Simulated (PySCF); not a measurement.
## Electron correlation in Ac⁷⁸⁺ (actinium, charge +78)

[Ne] 3s1, 2S determinant. All numbers are calculated (PySCF 2.14, scalar relativity by spin-free X2C-1e, in an uncontracted even-tempered set (16 s from 27 bohr⁻², ratio 2.5; 12 p from 36 bohr⁻², ratio 2.5; 4 d from 130 bohr⁻², ratio 2.7; 4 f from 190 bohr⁻², ratio 2.7)). Frozen: 1s2; 9 electrons correlated; the 16 highest virtual orbitals of each spin left out.

```
  level  correlation energy (mhartree)
   CCSD                        -379.87
    (T)                          -0.04
CCSD(T)                        -379.91
```

Diagnostics: T1 = 2.5e-05, D1 = 0.0001, largest double amplitude 0.001.

Cost of the coupled-cluster step: roughly 23 core-seconds, for 9 correlated electrons.

Iterations:

```
CC2 = 0
CCSD nocc = (np.int64(5), np.int64(4)), nmo = (83, 83)
frozen orbitals [[0, 84, 85, 86, 87, 88, 89, 90, 91, 92, 93, 94, 95, 96, 97, 98, 99], [0, 84, 85, 86, 87, 88, 89, 90, 91, 92, 93, 94, 95, 96, 97, 98, 99]]
max_cycle = 100
direct = 0
conv_tol = 1e-08
conv_tol_normt = 1e-06
diis_space = 8
diis_start_cycle = 0
Init t2, MP2 energy = -0.379247389504143
Init E_corr(UCCSD) = -0.379247389504143
cycle = 1  E_corr(UCCSD) = -0.379846884603313  dE = -0.000599495099  norm(t1,t2) = 0.000144305
cycle = 2  E_corr(UCCSD) = -0.379867648688087  dE = -2.07640848e-05  norm(t1,t2) = 3.36632e-06
cycle = 3  E_corr(UCCSD) = -0.379867880082255  dE = -2.31394168e-07  norm(t1,t2) = 1.04586e-07
cycle = 4  E_corr(UCCSD) = -0.379867880214505  dE = -1.32250266e-10  norm(t1,t2) = 4.27805e-10
UCCSD converged
E(UCCSD) = -17183.89000744054  E_corr = -0.379867880214505
UCCSD(T) correction = -4.140537091272e-05
```

At this charge the one-electron X2C treatment keeps the bare 1/r₁₂, with no two-electron picture change or Breit term. The effect here is smaller than on the frozen 1s shell; and a scalar Hamiltonian misses the large spin-orbit splitting of the p shells, which matters for ns² → np² pairs.
